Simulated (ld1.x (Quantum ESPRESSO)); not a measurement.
# Es (Z = 99): TM pseudisation with PBE, fully relativistic reference atom.

ld1.x (Quantum ESPRESSO) 7.5 was run on this input:

```
&input
   title='Es', zed=99., rel=2, dft='PBE', iswitch=3,
   config='[Rn] 5f11 6d0 7s2 7p0', rel_dist='average',
   nld=7, rlderiv=3.55, eminld=-6.0, emaxld=5.0, deld=0.02
 /
 &inputp
   pseudotype=2, tm=.true., lloc=-1, rcloc=2.35,
   nlcc=.false.,
   file_pseudopw='Es.UPF', file_wfcaegen='ae.wfc', file_wfcncgen='nc.wfc', file_beta='beta', file_chi='chi'
 /
4
6S  1  0   2.00   0.00  1.50  1.50  0.0
6P  2  1   6.00   0.00  2.55  2.55  0.0
6D  3  2   0.00   0.00  3.25  3.25  0.0
5F  4  3  11.00   0.00  0.85  0.85  0.0
 &test
   configts(1)='5f11 6s2 6p6 6d0 7s2 7p0'
 /
```

Command:

```bash
ld1.x < Es.in > Es.out
```

Resulting log (shortened: banner, matrices, multipoles, cross overlaps and the repeated all-electron block are left out):

```
[... start of the log left out ...]

      Wfc   6D  rcut= 3.254  Using Troullier-Martins method

      Wfc   5F  rcut= 0.844  Using Troullier-Martins method

      Wfc   5F  rcut= 0.844  Using Troullier-Martins method

       Warning: n=2, l=0 expected 1 nodes, found 2
       Setting wfc to zero for this iteration
       (This warning will only be printed once per wavefunction)

     ------------------- End of pseudopotential generation -------------------

 classical turning point too close to mesh           7           0          -1
 classical turning point too close to mesh           7           1           1
 classical turning point too close to mesh           7           1          -2
     Computing logarithmic derivative in   3.52948

       Warning: n=4, l=3 expected 0 nodes, found 1
       Setting wfc to zero for this iteration
       (This warning will only be printed once per wavefunction)

       Warning: n=1, l=0 expected 0 nodes, found 2
       Setting wfc to zero for this iteration
       (This warning will only be printed once per wavefunction)

       Warning: n=2, l=1 expected 0 nodes, found 1
       Setting wfc to zero for this iteration
       (This warning will only be printed once per wavefunction)

 %%%%%%%%%%%%%%%%%%%%%%%%%%%%%%%%%%%%%%%%%%%%%%%%%%%%%%%%%%%%%%%%%%%%%%%%%%%%%%
     Error in routine run_pseudo (1):
     Errors in PS-KS equation
 %%%%%%%%%%%%%%%%%%%%%%%%%%%%%%%%%%%%%%%%%%%%%%%%%%%%%%%%%%%%%%%%%%%%%%%%%%%%%%

     stopping ...
```

The run stopped because the pseudo-atom solver did not find the valence states with the expected number of nodes, which is the usual sign of a ghost state.

The run took about 1.6 s on one core of a shared server CPU.
